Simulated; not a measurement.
The numbers below are computed, except where a source is named.
Yb III, 68 electrons, occupied as [Xe] 4f14. Level of theory: scalar-relativistic Kohn-Sham, PBE, spin-unpolarised, spherical densities, point nucleus (a radial shooting solver on a logarithmic mesh with Libxc functionals).

Normalised radial functions P(r) = r R(r), r in bohr:

r              4s       4d      4f
0.001089   0.1419   0.0000  0.0000
0.001441   0.1755   0.0000  0.0000
0.001906   0.2150   0.0001  0.0000
0.002522   0.2600   0.0002  0.0000
0.003337   0.3089   0.0004  0.0000
0.004415   0.3580   0.0008  0.0000
0.005795   0.3997   0.0016  0.0000
0.007668   0.4255   0.0035  0.0000
0.01015    0.4183   0.0073  0.0001
0.01342    0.3578   0.0152  0.0002
0.01776    0.2235   0.0309  0.0004
0.0235     0.0059   0.0614  0.0012
0.03109   -0.2751   0.1173  0.0032
0.04081   -0.5407   0.2096  0.0081
0.054     -0.6764   0.3561  0.0200
0.07145   -0.5186   0.5523  0.0469
0.09454   -0.0078   0.7547  0.1027
0.1251     0.6585   0.8565  0.2075
0.1655     0.9970   0.7031  0.3801
0.219      0.5550   0.1896  0.6201
0.2874    -0.5141  -0.5601  0.8780
0.3803    -1.4995  -1.2506  1.0865
0.5032    -1.6435  -1.4860  1.1494
0.6658    -1.0644  -1.2062  1.0454
0.881     -0.4279  -0.7007  0.8334
1.166     -0.1028  -0.2886  0.5944
1.542     -0.0135  -0.0803  0.3832
2.024     -0.0009  -0.0146  0.2266
2.679     0.0000  -0.0014  0.1174
3.544     0.0000  -0.0001  0.0517
4.689     0.0000  0.0000  0.0175

4s: eigenvalue -474.68 eV, 3 radial nodes at r = 0.0237, 0.0949, 0.255 bohr, <r> = 0.488 bohr, 90 % of the charge inside 0.701 bohr. 4d: eigenvalue -192.52 eV, 1 radial node at r = 0.236 bohr, <r> = 0.560 bohr, 90 % of the charge inside 0.843 bohr. 4f: eigenvalue -17.634 eV, 0 radial nodes, <r> = 0.780 bohr, 90 % of the charge inside 1.37 bohr.

Run time: the calculation behind this needed 0.19 s of wall time on one thread (processor not recorded).
